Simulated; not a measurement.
Q: Species: the radium ion Ra4+. Configuration: [Hg] 6p4 (the NIST ground configuration). Calculated with a radial shooting solver on a logarithmic mesh with Libxc functionals: Dirac Kohn-Sham, PBEsol, spin-unpolarised, spherical densities, finite nucleus; open shells are shared between the two j in proportion to 2j + 1; Fermi nuclear charge, rms radius 5.7211 fm. Some entries of the table are withheld. Estimate them.

orbital     occ.  eigenvalue (hartree)  <1/r> (bohr^-1)
1s1/2          2             -3818.416              (1)
2s1/2          2             -702.2361            28.41
2p1/2          2             -676.7747            28.38
2p3/2          4             -563.8301            21.64
3s1/2          2             -175.2005            10.38
3p1/2          2             -163.5170              (2)
3p3/2          4             -137.8107              (3)
3d3/2          4             -118.7899            8.425
3d5/2          6             -113.4564            8.051
4s1/2          2             -44.00235            4.438
4p1/2          2             -38.79220            4.331
4p3/2          4             -32.24386            3.718
4d3/2          4             -23.80034              (4)
4d5/2          6             -22.58345              (5)
4f5/2          6             -11.52733            3.112
4f7/2          8             -11.22468            3.063
5s1/2          2                   (6)            1.929
5p1/2          2                   (7)            1.816
5p3/2          4                   (8)            1.592
5d3/2          4              -4.01607            1.358
5d5/2          6              -3.80977            1.310
6s1/2          2              -2.56895           0.8120
6p1/2    1.33333              -2.01920           0.7241
6p3/2    2.66667              -1.77036           0.6458

A: 
(1) 1s1/2 <1/r> (bohr^-1): 113.4
(2) 3p1/2 <1/r> (bohr^-1): 10.30
(3) 3p3/2 <1/r> (bohr^-1): 8.522
(4) 4d3/2 <1/r> (bohr^-1): 3.533
(5) 4d5/2 <1/r> (bohr^-1): 3.402
(6) 5s1/2 eigenvalue (hartree): -10.23626
(7) 5p1/2 eigenvalue (hartree): -8.29252
(8) 5p3/2 eigenvalue (hartree): -6.84947

The calculation behind this needed 0.23 s on one thread (processor not recorded).
